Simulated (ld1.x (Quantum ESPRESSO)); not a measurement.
# Cutoff test, actinium (Ac), TM

```json
{
 "Element": "Ac",
 "Generator": "ld1.x (Quantum ESPRESSO) 7.5",
 "Type": "norm-conserving Troullier–Martins (Kleinman–Bylander form)",
 "Functional": "Wu–Cohen",
 "Relativity": "fully relativistic",
 "Frozen core": "[Xe] 4f14 5d10",
 "Valence charge": "11",
 "Reference configuration": "6s2 6p6 6d1 7s2 7p0",
 "Partial waves": "6s (bound): rc 1.65 bohr; 6p (bound): rc 3.50 bohr; 5f channel at 0.25 Ry: rc 3.10 bohr; 6d (bound): rc 3.90 bohr",
 "Local potential": "the d channel",
 "Core correction": "a·sin(br)/r model core inside 1.00 bohr"
}
```

Open shells are filled in proportion to 2j + 1 (rel_dist='average').

Occupied shells without a wave of their own: 7s. They enter only through the test configuration that unscreens the potential, and ld1.x also counts them in the model core charge.

The pseudo-atom Hamiltonian at the reference potential is diagonalised in spherical Bessel functions j_l(qr) that vanish at 20 bohr, with q² up to the cutoff. All-electron valence levels (Ry): 6s -2.9673, 7s -0.2926, 6p1/2 -1.8440, 7p1/2 -0.1136, 6p3/2 -1.3496, 7p3/2 -0.0752, 6d3/2 -0.1834, 6d5/2 -0.1556.

Task: How do the lowest levels (Ry) of each channel move with the cutoff, and are there ghosts?

Result:

```tsv
cutoff (Ry)	s #1	s #2	s #3	p1/2 #1	p1/2 #2	p1/2 #3	p3/2 #1	p3/2 #2	f5/2 #1	f5/2 #2	f7/2 #1	f7/2 #2	d3/2 #1	d5/2 #1	d5/2 #2	Σ f·Δε (mRy)
8	-2.7126	-0.3629	-0.0137	-1.8326	-0.1169	0.0396	-1.3505	-0.0803	0.0898	0.1929	0.0915	0.2068	-0.1692	-0.1692	0.0474	541.7
15	-2.9108	-0.3643	-0.0157	-1.8447	-0.1192	0.0389	-1.3513	-0.0808	0.0898	0.1929	0.0915	0.2064	-0.1699	-0.1699	0.0473	114.6
30	-2.9444	-0.3643	-0.0159	-1.8449	-0.1192	0.0389	-1.3514	-0.0808	0.0898	0.1929	0.0914	0.2061	-0.1699	-0.1699	0.0473	46.8
45	-2.9654	-0.3644	-0.0160	-1.8449	-0.1192	0.0389	-1.3514	-0.0808	0.0898	0.1929	0.0914	0.2060	-0.1699	-0.1699	0.0473	4.7
70	-2.9670	-0.3644	-0.0160	-1.8449	-0.1192	0.0389	-1.3514	-0.0808	0.0898	0.1929	0.0914	0.2059	-0.1699	-0.1699	0.0473	1.4
100	-2.9677	-0.3644	-0.0160	-1.8449	-0.1192	0.0389	-1.3514	-0.0808	0.0898	0.1929	0.0914	0.2059	-0.1699	-0.1699	0.0473	0.1
400	-2.9677	-0.3644	-0.0160	-1.8449	-0.1192	0.0389	-1.3514	-0.0808	0.0898	0.1928	0.0914	0.2057	-0.1699	-0.1699	0.0473	0.0
```

Result: no extra level below or beside the all-electron valence levels (s, p1/2, p3/2, f5/2, f7/2, d3/2, d5/2 tested); 10 mRy is reached at 40 Ry and 1 mRy at 80 Ry.

The potential misses its own reference levels by up to 0.9 eV. ld1.x takes every shell without a wave as core, so the model core holds the 7s electrons as well and exchange and correlation see them twice. This cancels in the reference configuration, but the file is broken for other ones, and its errors say nothing about a proper core correction. 1 of 7 tests not solved or not reliable.

The run behind this took 3.5 s of wall time on one thread (processor not recorded).
